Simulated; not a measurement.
Reactions of `[BH3-]C#[N+]C`.

Computed with an electronic-structure code on PBE0-D4/def2-TZVP structures; ΔE is electronic, products minus reactants. CCSD(T)/CBS is the MP2 limit (def2-TZVPP, def2-QZVPP) plus CCSD(T) − MP2 in def2-TZVPP, frozen cores. This one scheme is used for every species, atoms too. Functionals use def2-TZVPP. No spin–orbit coupling; open shells (•) take unrestricted orbitals. Spin–orbit coupling would lower the free atoms: a little for B, C. One conformer a species, not always the lowest.

```csv
reaction,ωB97M-V (kJ/mol),CCSD(T)/CBS(def2) (kJ/mol)
`[BH3-]C#[N+]C` → `BC(C)=N`,12,1
`[BH3-]C#[N+]C` → `BNC=C`,-134,-143
`[BH3-]C#[N+]C` → `CN1BC1`,-25,-27
`[BH3-]C#[N+]C` → `B1CCN1`,-132,-137
`[BH3-]C#[N+]C` → `[BH3-][N+]#CC`,-34,-42
`[BH3-]C#[N+]C` → `CB1CN1`,-90,-89
`[BH3-]C#[N+]C` → `BCN=C`,45,37
`[BH3-]C#[N+]C` → B• + 2 C• + 6 H• + N•,3833,3791
`[BH3-]C#[N+]C` → `B/C=N/C`,43,32
```

Largest T1 diagnostic: 0.015, for `BC(C)=N`.

Wall-clock times of runs on species here: PBE0-D4/def2-TZVP vibrational analysis (9 runs), 56 s to 3.8 min each. They ran on 2 to 4 threads of various AMD EPYC and Arm Neoverse processors (where recorded). Some shared hosts; development build.
